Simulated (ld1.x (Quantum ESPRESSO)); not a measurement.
Plane-wave convergence, TM semilocal potential for Fr

ld1.x (Quantum ESPRESSO) 7.5 input, shortened:

```
&input
   title='Fr', zed=87., rel=1, dft='PBE', iswitch=3,
   config='[Rn] 6d-2 7s1 7p0'
 /
 &inputp
   pseudotype=1, tm=.true., lloc=0,
   nlcc=.true., rcore=2.30
 /
3
7P  2  1   0.00   0.00  4.20  4.20  0.0
6D  3  2  -2.00   0.45  4.05  4.05  0.0
7S  1  0   1.00   0.00  3.75  3.75  0.0
 &test
   configts(1)='7s1 7p0'
 /
```

The pseudo-atom Hamiltonian at the reference potential is diagonalised in spherical Bessel functions j_l(qr) that vanish at 20 bohr, with q² up to the cutoff. All-electron valence levels (Ry): 7p -0.0445, 7s -0.1594.

Q: How do the lowest levels (Ry) of each channel move with the cutoff, and are there ghosts?

A:

| cutoff (Ry) | p #1 | d #1 | d #2 | s #1 | Σ f·Δε (mRy) |
| --- | --- | --- | --- | --- | --- |
| 8 | -0.0430 | -0.2640 | 0.0394 | -0.1593 | 0.2 |
| 10 | -0.0431 | -0.3293 | 0.0376 | -0.1594 | 0.1 |
| 400 | -0.0436 | -0.4366 | 0.0357 | -0.1594 | 0.0 |

Result: ghost state, extra bound levels that the all-electron valence spectrum of the same l lacks: d at -5.9 eV; the semilocal form is local in each channel, so this says nothing of the separable form that plane-wave codes build from it (a true bound ghost makes a file unfit for plane-wave use); 10 mRy is reached at 6 Ry and 1 mRy at 6 Ry.

Cost: the calculation behind this took 2.1 s of wall time on one thread (processor not recorded).
